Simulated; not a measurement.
Problem. Rn+, configuration [Hg] 6p5 (the NIST ground configuration). Method: scalar-relativistic Kohn-Sham, r2SCAN, spin-polarised, spherical densities, finite nucleus; open shells are filled with parallel spins first (spin-orbit coupling, left out, can overturn this in heavy ions); meta-GGA in the generalised Kohn-Sham scheme; Fermi nuclear charge, rms radius 5.6915 fm; computed with a radial shooting solver on a logarithmic mesh with Libxc functionals. Some entries of the table are withheld. Estimate them.

orbital,occ.,eigenvalue (hartree),<r> (bohr),<1/r> (bohr^-1)
1s up,1,-3626.368,0.01504,109.2
1s down,1,-3626.366,0.01504,109.2
2s up,1,-661.8643,0.06324,25.72
2s down,1,-661.8641,0.06324,25.72
2p up,3,-561.3616,0.05800,22.18
2p down,3,-561.3609,0.05800,22.18
3s up,1,-163.0695,0.1630,9.532
3s down,1,-163.0691,0.1630,9.532
3p up,3,-134.5367,0.1659,8.514
3p down,3,-134.5361,0.1659,8.514
3d up,5,-107.0952,0.1506,7.947
3d down,5,-107.0945,0.1506,7.947
4s up,1,-39.42794,0.3565,4.122
4s down,1,-39.42676,0.3565,4.121
4p up,3,-30.04849,0.3813,3.683
4p down,3,-30.04730,0.3813,3.683
4d up,5,-19.67776,0.3986,3.318
4d down,5,-19.67640,0.3986,3.318
4f up,7,-8.39530,0.4073,2.949
4f down,7,-8.39376,0.4072,2.950
5s up,1,-7.88510,0.7710,1.782
5s down,1,-7.88162,0.7712,1.782
5p up,3,-5.15074,0.8715,1.540
5p down,3,-5.14851,0.8716,1.539
5d up,5,-2.08805,1.076,1.222
5d down,5,-2.08374,1.074,1.224
6s up,1,-1.16945,(1),(2)
6s down,1,-1.13978,(3),(4)
6p up,3,(5),2.333,0.5445
6p down,2,(6),2.345,0.5428

Solution. 
(1) 6s up <r> (bohr): 1.853
(2) 6s up <1/r> (bohr^-1): 0.6989
(3) 6s down <r> (bohr): 1.848
(4) 6s down <1/r> (bohr^-1): 0.7027
(5) 6p up eigenvalue (hartree): -0.61287
(6) 6p down eigenvalue (hartree): -0.58079

Cost: the calculation behind this took 0.44 s of wall time on one thread (processor not recorded).
